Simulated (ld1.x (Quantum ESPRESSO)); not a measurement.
**Logarithmic derivatives: europium, ultrasoft**

- Element: Eu (Z = 63)
- Generator: ld1.x (Quantum ESPRESSO) 7.5
- Type: ultrasoft
- Functional: PBE
- Relativity: scalar-relativistic
- Frozen core: [Kr] 4d10
- Valence charge: 17
- Reference configuration: 4f7 5s2 5p6 5d0 6s1 6p0 (charge +1)
- Partial waves: 5s (bound): rcut 2.00, rcutus 2.10 bohr; 6s (bound): rcut 2.00, rcutus 2.10 bohr; 5p (bound): rcut 2.30, rcutus 2.75 bohr; 6p (bound, empty): rcut 2.30, rcutus 2.75 bohr; 5d (bound, empty): rcut 2.75, rcutus 3.05 bohr; 5d channel at -0.05 Ry: rcut 2.75, rcutus 3.05 bohr; 4f (bound): rcut 1.45, rcutus 1.60 bohr; 4f channel at 1.6 Ry: rcut 1.45, rcutus 1.60 bohr
- Local potential: all-electron potential smoothed inside 1.55 bohr (lloc = -1)
- Core correction: none
- Augmentation charge: PSQ, inside the norm-conserving radii

The phase is arctan(r·u′/u) with u = r·R(r), unwrapped; energies in Ry, scanned from -6 to 5 Ry. A pole is an energy at which the radial function vanishes at the test radius. The pseudo phase is shifted by a multiple of π to meet the all-electron one at the reference energy, and phase errors are pseudo minus all-electron; the curves can meet again beyond the range given. Levels narrower than the energy grid can be missing from the lists of poles.

```json
{"channel": "s", "radius (bohr)": "3.28", "reference energy (Ry)": "-0.63", "poles, all-electron": "-3.72, 1.20", "poles, pseudo": "-3.72, 1.75, 4.56", "unbroken range about the reference energy with phases within 0.05 rad": "below 1.3", "phase error 1 Ry above the reference energy (rad)": "+0.005"}
{"channel": "p", "radius (bohr)": "3.28", "reference energy (Ry)": "-0.39", "poles, all-electron": "-2.13, 2.28", "poles, pseudo": "-3.02, -2.13, 1.59", "unbroken range about the reference energy with phases within 0.05 rad": "-2.3 to 0.1", "phase error 1 Ry above the reference energy (rad)": "-0.092"}
{"channel": "d", "radius (bohr)": "3.28", "reference energy (Ry)": "-0.52", "poles, all-electron": "-0.01, 4.24", "poles, pseudo": "-0.01, 4.17", "unbroken range about the reference energy with phases within 0.05 rad": "the whole range", "phase error 1 Ry above the reference energy (rad)": "-0.000"}
{"channel": "f", "radius (bohr)": "3.28", "reference energy (Ry)": "-0.65", "poles, all-electron": "-0.63, 2.36", "poles, pseudo": "-0.63, 2.36", "unbroken range about the reference energy with phases within 0.05 rad": "below 4.1", "phase error 1 Ry above the reference energy (rad)": "+0.001"}
```

The ghost test of this file was not conclusive. Its overlap operator is not positive definite in a basis up to 400 Ry (lowest eigenvalue s -0.59, p -0.32), so the file is unfit for use: the generalised eigenproblem breaks down once the basis is large enough, and its test numbers describe a broken file.

Phases in the p channel:

```csv
E (Ry),all-electron,pseudo
-6.00,1.435,4.577
-5.74,1.431,4.574
-5.48,1.427,4.570
-5.22,1.422,4.566
-4.96,1.417,4.561
-4.70,1.412,4.556
-4.44,1.405,4.551
-4.18,1.398,4.545
-3.92,1.390,4.539
-3.66,1.379,4.533
-3.40,1.367,4.531
-3.14,1.350,4.565
-2.88,1.324,1.238
-2.62,1.272,1.237
-2.36,0.995,0.953
-2.10,-1.607,-1.611
-1.84,-1.743,-1.750
-1.58,-1.797,-1.803
-1.32,-1.842,-1.847
-1.06,-1.893,-1.897
-0.80,-1.963,-1.965
-0.54,-2.070,-2.071
-0.28,-2.265,-2.265
-0.02,-2.678,-2.699
0.24,-3.441,-3.532
0.50,-4.047,-4.146
0.76,-4.330,-4.415
1.02,-4.472,-4.552
1.28,-4.557,-4.638
1.54,-4.613,-4.702
1.80,-4.655,-4.756
2.06,-4.688,-4.810
2.32,-4.716,-4.871
2.58,-4.742,-4.954
2.84,-4.766,-5.088
3.10,-4.790,-5.369
3.36,-4.816,-6.090
3.62,-4.846,-6.992
3.88,-4.882,-7.372
4.14,-4.931,-7.533
4.40,-5.003,-7.620
4.66,-5.125,-7.674
4.92,-5.379,-7.712
```

Timing: the run behind this took 4.4 s on one thread (processor not recorded).
